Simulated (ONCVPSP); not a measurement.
Pseudopotential generation for radium (Ra): ONCV, PBEsol, scalar-relativistic.

Input for ONCVPSP 4.0.1:

```
# ATOM AND REFERENCE CONFIGURATION
# atsym  z   nc   nv     iexc    psfile
  Ra 88.00   15    2  -116133      upf
#
#   n    l    f
    1    0    2.00
    2    0    2.00
    2    1    6.00
    3    0    2.00
    3    1    6.00
    3    2   10.00
    4    0    2.00
    4    1    6.00
    4    2   10.00
    4    3   14.00
    5    0    2.00
    5    1    6.00
    5    2   10.00
    6    0    2.00
    6    1    6.00
    6    2    0.50
    7    0    1.50
#
# PSEUDOPOTENTIAL AND OPTIMIZATION
# lmax
    2
#
#   l,   rc,      ep,       ncon, nbas, qcut
    0    3.05    0.00    3    7    2.60
    1    3.10    0.08    3    6    2.30
    2    3.30    0.00    3    7    2.90
#
# LOCAL POTENTIAL
# lloc, lpopt,  rc(5),   dvloc0
    4    4    2.85   -1.00
#
# VANDERBILT-KLEINMAN-BYLANDER PROJECTORs
# l, nproj, debl
    0    2    3.60
    1    3    0.50
    2    3    1.30
#
# MODEL CORE CHARGE
# icmod, fcfact, rcfact
    1    0.30    0.00
#
# LOG DERIVATIVE ANALYSIS
# epsh1, epsh2, depsh
   -2.00    5.00    0.02
#
# OUTPUT GRID
# rlmax, drl
    6.00    0.01
#
# TEST CONFIGURATIONS
# ncnf
    4
# nvcnf
#   n    l    f
    2
    6    2    0.00
    7    0    2.00
#
    2
    6    2    0.00
    7    0    1.00
#
    2
    6    2    0.00
    7    0    1.50
#
    3
    6    2    0.00
    7    0    0.00
    7    1    2.00
#
```

Command:

```bash
oncvpsp.x < Ra.dat > Ra.out
```

Resulting log (shortened: citation, most of the input echo, consistency checks and plot data are left out):

```
ONCVPSP  (Optimized Norm-Conservinng Vanderbilt PSeudopotential)
scalar-relativistic version 4.0.1

#   n    l    f        energy (Ha)
    1    0    2.00    -3.8296295E+03
    2    0    2.00    -7.0379749E+02
    2    1    6.00    -5.9278444E+02
    3    0    2.00    -1.7456590E+02
    3    1    6.00    -1.4339669E+02
    3    2   10.00    -1.1455768E+02
    4    0    2.00    -4.2806574E+01
    4    1    6.00    -3.2612715E+01
    4    2   10.00    -2.1749949E+01
    4    3   14.00    -1.0006249E+01
    5    0    2.00    -8.9000823E+00
    5    1    6.00    -5.8543617E+00
    5    2   10.00    -2.5327979E+00
    6    0    2.00    -1.2775050E+00
    6    1    6.00    -6.0163140E-01
    6    2    0.50    -4.4619847E-02
    7    0    1.50    -1.1801686E-01

Reference configufation results
  iterations    23
  all-electron total energy (Ha)   -2.49679684D+04

Begin loop to  construct optimized pseudo wave functions
and semi-local pseudopoentials for all angular momenta

   Wellstate for l =  0  n = 10
     eigenvalue =   3.4820
     asymptotic potential =   3.9820
     half-point radius =  4.9970

Calculating optimized projector #   1

 for l=   0

    Fraction of norm inside rc  0.120729
    Optimizing pswf for qcut=   2.60 a_B^-1,  ecut=   3.38 Ha
    Residual kinetic energy error=  2.28D-05 Ha
 ERROR pspot:  first pseudo wave function has node,          program will stop
 ERROR pspot: try changing psp parameters for this l
```

The run stopped because the optimised pseudo-wave of the first projector has a node, so the radial equation cannot be inverted for a potential.

The run took about 0.66 s on one core of a shared server CPU.
